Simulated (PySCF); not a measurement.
A species of formula C9H10 has this rotational fingerprint, computed with PBE0-D3(BJ)/def2-SVP geometry optimisation, gas phase (PySCF):

| Item | Value |
| --- | --- |
| Rotational constants | A = 3203, B = 1531, C = 1317 MHz |
| Dipole components | \|μa\| = 0.76 D, \|μb\| = 0.04 D, \|μc\| = 0.04 D |
| Inertial defect | -103.99 u·Å² |
| κ | -0.77 |

Question: Which structure is it? (One computed conformer of each.)
A. `C#C[C@@]1(C)[C@@H]2[C@@H]3C[C@H]1[C@@H]32`
B. `[CH:1]#[C:2][C:3]#[C:4][C@@H:5]([CH:6]=[CH2:7])[CH2:8][CH3:9]` with C4–C5–C6–C7 -119°, C4–C5–C8–C9 173°
C. `[CH:1]#[C:2]/[CH:3]=[CH:4]\[C:5]([CH:6]=[CH2:7])=[CH:8]/[CH3:9]` with C3–C4–C5–C6 11°, C4–C5–C6–C7 -140°
D. `[CH2:1]=[C:2]([CH3:3])[c:4]1[cH:5][cH:6][cH:7][cH:8][cH:9]1` with C1–C2–C4–C5 -154° (alpha-methylstyrene)

Answer: A. It is C#C[C@@]1(C)[C@@H]2[C@@H]3C[C@H]1[C@@H]32, an asymmetric top, point group C1. The candidates at the same level (rigid rotor, commonest isotopes):

```tsv
SMILES	A (MHz)	B (MHz)	C (MHz)	μa (D)	μb (D)	μc (D)	Δ (u·Å²)	point group	rotor
C#C/C=C\C(C=C)=C/C	2556	1087	781.3	1.17	0.20	0.05	-15.77	C1	asymmetric top
C#C[C@@]1(C)[C@@H]2[C@@H]3C[C@H]1[C@@H]32	3203	1531	1317	0.76	0.04	0.04	-103.99	C1	asymmetric top
C#CC#C[C@@H](C=C)CC	3091	713.5	599.1	1.21	0.20	0.04	-28.24	C1	near-prolate asymmetric top
C=C(C)c1ccccc1	3588	1204	928.2	0.04	0.33	0.09	-16.04	–	asymmetric top
```

`C=C(C)c1ccccc1` has C 29 % too low; `C#C/C=C\C(C=C)=C/C` has C 41 % too low; `C#CC#C[C@@H](C=C)CC` has C 54 % too low. No structure here is proved a minimum.

Time and hardware: 4 timed runs behind this (PBE0-D3(BJ)/def2-SVP geometry optimisation; inputs of 19 atoms) took 2 to 7 min of wall time each, on one thread of Arm Neoverse V1 (where recorded). Some hosts were shared with other jobs, which can slow a run.
